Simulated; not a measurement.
A set of 12 reactions (substitution), with CCSD(T)/CBS values in kJ/mol:

| reaction | ΔE |
| --- | --- |
| `COCOC` + `N[SiH2][GaH2]` → `CN[SiH2][GaH2]` + `COCO` | -4.4 |
| `OC1COC1` + H–F → `FC1COC1` + H₂O | -1.6 |
| `FCCF` + `NBO` → `NBOCCF` + H–F | -6.5 |
| `CC(C)(C)S` + `CN[SiH](O)O` → `CN(C)[SiH](O)O` + `CC(C)S` | 39.3 |
| `OC(=[Se])O[SiH3]` + NH₃ → `NC(O)=[Se]` + `O[SiH3]` | -25.1 |
| `N=C(N)[TeH]` + HCl → `N=C(N)Cl` + H₂Te | 15.5 |
| `CC(C)C(N)=O` + `BSC(O)O` → `BSC(O)OC` + `CCC(N)=O` | 45.8 |
| `C[CH](F)[AlH2]` + `P[SeH]` → `C[Se]P` + `F[CH2][AlH2]` | 7.7 |
| `CNCSS` + `[OH][Al]([F])[Cl]` → `C[O][Al]([F])[Cl]` + `NCSS` | 35.1 |
| `CC(O)CCO` + `[AsH3]` → `OCC[AsH2]` + `CCO` | 18.4 |
| `CB1OC1C` + `C=COCO` → `C=COCOC` + `CC1BO1` | 94.5 |
| `BC(B)[SiH3]` + HBr → `BC([SiH3])Br` + BH₃ | 102.5 |

Gas-phase electronic energies from the program, PBE0-D4/def2-TZVP geometries. CCSD(T)/CBS is the MP2 limit (def2-TZVPP, def2-QZVPP) plus CCSD(T) − MP2 in def2-TZVPP, frozen cores. This one scheme is used for every species. Functionals use def2-TZVPP. Elements past krypton have def2 core potentials. For As, Br, Ga, Se, Te outer-core shells are correlated without core-valence functions, which leaves a few kJ/mol of doubt a bond. Scalar relativity is left out up to krypton. One conformer a species, not always the lowest.

Task: Give the mean, mean absolute and largest difference (level minus CCSD(T)/CBS, kJ/mol) for: PBE-D4, PBE0-D4, ωB97X-V, B2PLYP, PBE, r2SCAN, PBE0, SCS-MP2/def2-TZVPP, CCSD/def2-TZVPP, CCSD(T)/def2-TZVPP, HF/def2-QZVPP, MP2/def2-QZVPP, HF/CBS(def2), MP2/CBS(def2). (An estimate is asked.)

Result: Computed: 
```json
{"level": "PBE-D4", "mean": "-0.7", "mean absolute": "4.1", "largest": "10.4"}
{"level": "PBE0-D4", "mean": "-0.7", "mean absolute": "4.4", "largest": "-10.4"}
{"level": "ωB97X-V", "mean": "-2.5", "mean absolute": "5.3", "largest": "-14.0"}
{"level": "B2PLYP", "mean": "-2.9", "mean absolute": "4.7", "largest": "9.3"}
{"level": "PBE", "mean": "-1.5", "mean absolute": "6.0", "largest": "12.6"}
{"level": "r2SCAN", "mean": "-0.4", "mean absolute": "5.7", "largest": "11.6"}
{"level": "PBE0", "mean": "-1.4", "mean absolute": "6.0", "largest": "-13.4"}
{"level": "SCS-MP2/def2-TZVPP", "mean": "-2.1", "mean absolute": "2.7", "largest": "-7.6"}
{"level": "CCSD/def2-TZVPP", "mean": "-1.5", "mean absolute": "2.5", "largest": "-6.1"}
{"level": "CCSD(T)/def2-TZVPP", "mean": "-0.6", "mean absolute": "1.1", "largest": "-3.3"}
{"level": "HF/def2-QZVPP", "mean": "-8.1", "mean absolute": "12.0", "largest": "-20.5"}
{"level": "MP2/def2-QZVPP", "mean": "0.8", "mean absolute": "3.2", "largest": "4.6"}
{"level": "HF/CBS(def2)", "mean": "-8.1", "mean absolute": "12.0", "largest": "-20.4"}
{"level": "MP2/CBS(def2)", "mean": "1.1", "mean absolute": "3.7", "largest": "5.4"}
```

The largest T1 diagnostic in the set is 0.016, for `OC(=[Se])O[SiH3]` (customary mark 0.02).

CCSD(T)/CBS is a level of theory with its own doubt, and the functionals carry their triple-zeta basis error, so these figures describe this set and don't rank the functionals.

Wall times of runs on species here (2 to 16 atoms): PBE-D4/def2-TZVPP single point (47 runs), 0.2 to 8 s each on 2 to 4 threads, plus one NVIDIA H100 GPU for 5 of the runs; PBE0-D4/def2-TZVPP single point (47 runs), 0.15 to 11 s each on 2 to 4 threads, plus one NVIDIA H100 GPU for 5 of the runs; wB97X-V/def2-TZVPP single point (47 runs), 0.4 to 14 s each on 2 to 4 threads, plus one NVIDIA H100 GPU for 5 of the runs; MP2/def2-QZVPP single point (36 runs), 3.2 to 52 s each on 2 to 4 threads, plus one NVIDIA H100 GPU for 6 of the runs; CCSD(T)/def2-TZVPP single point (47 runs), 0.25 s to 5.2 min each on 2 to 4 threads, plus one NVIDIA H100 GPU for 8 of the runs; PBE0-D4/def2-TZVP vibrational analysis (33 runs), 0.8 s to 5.1 min each on 2 to 4 threads, plus one NVIDIA H100 GPU for 2 of the runs. They ran on various AMD EPYC, Arm Neoverse and Intel Xeon processors (where recorded). Some hosts and some GPUs were shared with other jobs. The program was a development build.
